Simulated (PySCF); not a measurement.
## Electronic absorption of 5-methyl-1-hexyne

5-methyl-1-hexyne, C7H12.
Geometry (PBE0-D3(BJ)/def2-SVP, Å), atoms numbered from 1 in this order:
```xyz
19
C7H12 angstrom
C      3.0541   -0.4523    0.8711
C      2.2900    0.4459    0.5931
C      1.3589    1.5167    0.2587
C      0.2206    1.0815   -0.6707
C     -0.6396   -0.0740   -0.1576
C     -1.6878   -0.4495   -1.1990
C     -1.2893    0.2346    1.1867
H      3.7354   -1.2450    1.1177
H      0.9484    1.9325    1.1945
H      1.9194    2.3409   -0.2138
H      0.6504    0.7985   -1.6460
H     -0.4227    1.9599   -0.8568
H      0.0294   -0.9426   -0.0176
H     -2.3838    0.3875   -1.3774
H     -1.2233   -0.7073   -2.1637
H     -2.2860   -1.3140   -0.8721
H     -1.9307    1.1301    1.1206
H     -0.5436    0.4084    1.9772
H     -1.9228   -0.6028    1.5174
```

Theory: TDDFT CAM-B3LYP/def2-SVPD, vertical, gas phase, core orbitals frozen in the response in PySCF 2.14.0, density-fitted response routines.

```json
{"state": "S1", "E (eV)": "6.49", "E (hartree)": "0.2385", "f": "0.0000", "|μ| (D)": "0.03", "main configurations (H = HOMO, L = LUMO)": "H→L+5 (16%), H→L+4 (15%), H→L (10%)"}
{"state": "S2", "E (eV)": "6.75", "E (hartree)": "0.2481", "f": "0.0023", "|μ| (D)": "0.30", "main configurations (H = HOMO, L = LUMO)": "H→L+4 (30%), H-1→L+5 (17%), H-1→L+1 (11%)"}
{"state": "S3", "E (eV)": "6.77", "E (hartree)": "0.2486", "f": "0.0008", "|μ| (D)": "0.17", "main configurations (H = HOMO, L = LUMO)": "H-1→L+4 (38%), H-1→L+3 (13%), H→L+5 (12%)"}
{"state": "S4", "E (eV)": "7.49", "E (hartree)": "0.2752", "f": "0.031", "|μ| (D)": "1.04", "main configurations (H = HOMO, L = LUMO)": "H→L (48%), H→L+2 (36%)"}
{"state": "S5", "E (eV)": "7.54", "E (hartree)": "0.2772", "f": "0.053", "|μ| (D)": "1.36", "main configurations (H = HOMO, L = LUMO)": "H-1→L (53%), H-1→L+2 (32%)"}
{"state": "S6", "E (eV)": "8.29", "E (hartree)": "0.3047", "f": "0.029", "|μ| (D)": "0.95", "main configurations (H = HOMO, L = LUMO)": "H→L+5 (34%), H→L+2 (19%), H→L+1 (18%)"}
{"state": "S7", "E (eV)": "8.33", "E (hartree)": "0.3060", "f": "0.031", "|μ| (D)": "0.99", "main configurations (H = HOMO, L = LUMO)": "H-1→L+5 (30%), H-1→L+2 (20%), H-1→L+3 (13%)"}
{"state": "S8", "E (eV)": "8.63", "E (hartree)": "0.3170", "f": "0.032", "|μ| (D)": "0.99", "main configurations (H = HOMO, L = LUMO)": "H→L+1 (40%), H→L+2 (10%), H-2→L (9%)"}
{"state": "S9", "E (eV)": "8.71", "E (hartree)": "0.3202", "f": "0.044", "|μ| (D)": "1.15", "main configurations (H = HOMO, L = LUMO)": "H-1→L+1 (21%), H-1→L+2 (13%), H→L+3 (11%)"}
{"state": "S10", "E (eV)": "8.76", "E (hartree)": "0.3219", "f": "0.049", "|μ| (D)": "1.21", "main configurations (H = HOMO, L = LUMO)": "H→L+3 (22%), H-1→L+1 (16%), H-1→L+6 (14%)"}
```

Triplets (Tamm–Dancoff): T1 5.35 eV, H-1→L+4 (15%), H→L+4 (15%), H-1→L+5 (12%); T2 5.85 eV, H-1→L+4 (29%), H→L+5 (20%), H→L+1 (10%); T3 5.86 eV, H→L+4 (31%), H-1→L+5 (18%), H→L+3 (9%); T4 6.53 eV, H-1→L+4 (19%), H→L+4 (16%), H-1→L+3 (11%).

The lowest singlet lies at 6.49 eV (191 nm, vacuum ultraviolet) and is dark (f under 0.0005); its leading configuration is HOMO→LUMO+5 (16%). The strongest level in the table is S5 at 7.54 eV (164 nm, f = 0.053). Löwdin shares by element: HOMO carbon 85% or more, hydrogen 4% or more; LUMO carbon 38% or more (atoms not listed hold the other 62%). The oscillator strengths of these states sum to 0.271; summed over the whole spectrum of an exact calculation they would give the number of electrons, 54 (Thomas–Reiche–Kuhn). Weighted by f, the mean energy of these states is 8.23 eV. The listed states span 2.27 eV, and the widest gap between neighbours is 0.75 eV (S5 to S6). The vertical ionisation energy (ΔSCF) is 9.96 eV, 1.21 eV above S10. Only the lowest 10 singlets were computed, as vertical energies without vibronic structure.

On an Intel Xeon 6975P-C with one thread, shared host, this took 3.0 min of wall time (grids of density and orbitals included) and 1.4 GiB of memory at its peak.

One conformer stands for the species.
